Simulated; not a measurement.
Saddle point of C4H12OSi, closed shell (CH₆Si ([CH3][SiH3]) + C₃H₆O (CC(C)=O) → C₄H₁₂OSi (CC(C)(C)O[SiH3]); bonds formed: Si1–O6, C2–C7; bonds broken: Si1–C2), PBE0-D4/def2-TZVP structure:

Si1  (-1.726, -0.299, 0.801)
C2  (0.318, -0.500, 1.230)
H3  (-2.452, 0.960, 1.129)
H4  (-2.334, -1.403, 0.005)
H5  (-1.854, -0.951, 2.171)
O6  (-1.185, 0.532, -0.780)
C7  (0.088, 0.318, -0.638)
C8  (0.932, 1.552, -0.476)
C9  (0.672, -0.801, -1.458)
H10  (1.350, -0.376, 0.902)
H11  (0.236, 0.088, 2.150)
H12  (0.209, -1.565, 1.450)
H13  (0.547, 2.178, 0.328)
H14  (1.989, 1.341, -0.320)
H15  (0.816, 2.113, -1.410)
H16  (0.598, -0.475, -2.501)
H17  (1.717, -1.006, -1.228)
H18  (0.077, -1.707, -1.355)
(Å)

Energies are electronic, without zero-point energy. Barriers and step energies count from the start structure reached by relaxing down the imaginary mode; all methods use the PBE0-D4 structures, on which another method's saddle can fall below an end. Basis: def2-TZVPP, with def2-QZVPP for the basis limit; cores frozen in the correlated methods. B3LYP uses VWN-RPA correlation. Extrapolation: Hartree–Fock as exp(−7.88 √X), correlation as X^−2.97.

```json
{"method": "SPW92", "barrier (kJ/mol)": "176.6", "step energy (kJ/mol)": "-131.5"}
{"method": "PBE-D4", "barrier (kJ/mol)": "?", "step energy (kJ/mol)": "-89.4"}
{"method": "BLYP-D4", "barrier (kJ/mol)": "243.8", "step energy (kJ/mol)": "-82.8"}
{"method": "r2SCAN-D4", "barrier (kJ/mol)": "?", "step energy (kJ/mol)": "-103.9"}
{"method": "B97M-V", "barrier (kJ/mol)": "236.7", "step energy (kJ/mol)": "-100.2"}
{"method": "PBE0-D4", "barrier (kJ/mol)": "227.5", "step energy (kJ/mol)": "-106.1"}
{"method": "B3LYP-D4", "barrier (kJ/mol)": "249.3", "step energy (kJ/mol)": "-96.5"}
{"method": "r2SCAN0-D4", "barrier (kJ/mol)": "228.5", "step energy (kJ/mol)": "-115.1"}
{"method": "BHLYP-D4", "barrier (kJ/mol)": "258.6", "step energy (kJ/mol)": "-113.1"}
{"method": "CAM-B3LYP-D4", "barrier (kJ/mol)": "253.0", "step energy (kJ/mol)": "-108.5"}
{"method": "wB97X-V", "barrier (kJ/mol)": "244.3", "step energy (kJ/mol)": "-110.2"}
{"method": "wB97M-V", "barrier (kJ/mol)": "234.9", "step energy (kJ/mol)": "-108.1"}
{"method": "B2PLYP", "barrier (kJ/mol)": "255.2", "step energy (kJ/mol)": "-97.8"}
{"method": "PBE-QIDH", "barrier (kJ/mol)": "232.2", "step energy (kJ/mol)": "-119.6"}
{"method": "RPA on PBE", "barrier (kJ/mol)": "244.1", "step energy (kJ/mol)": "-108.6"}
{"method": "HF", "barrier (kJ/mol)": "?", "step energy (kJ/mol)": "-92.4"}
{"method": "MP2", "barrier (kJ/mol)": "236.2", "step energy (kJ/mol)": "-121.3"}
{"method": "CCSD", "barrier (kJ/mol)": "256.2", "step energy (kJ/mol)": "-112.3"}
{"method": "CCSD(T)", "barrier (kJ/mol)": "244.1", "step energy (kJ/mol)": "-111.5"}
```

Q: Fill in the withheld barriers. (An estimate is asked for; the value comes from the calculation.)

A: By the calculation: HF 313.3; r2SCAN-D4 223.3; PBE-D4 220.2 kJ/mol. Each is the energy of the saddle less that of the start structure, by the same method.

For comparison, the barrier by CCSD(T) at an estimated basis limit (MP2 extrapolated from triple and quadruple zeta, plus CCSD(T) − MP2 in triple zeta) is 239.8 kJ/mol.

No T1 diagnostic of these runs exceeds 0.014.

Labels in which every atom is bracketed show which atoms are joined, not bond orders.

For scale, one of the runs: CCSD(T)/def2-TZVPP, 365 basis functions, launched by `dft run in.yaml --threads 4 --pin off --events-out ev --progress --plain --max-ram 46080MiB --backend cuda --devices 0, --max-vram 37GiB`. The run took 8.5 s on 4 CPU threads of an AMD EPYC 7R13 and a share of one NVIDIA H100 (shared host), with 0.85 GiB of host memory at its peak.
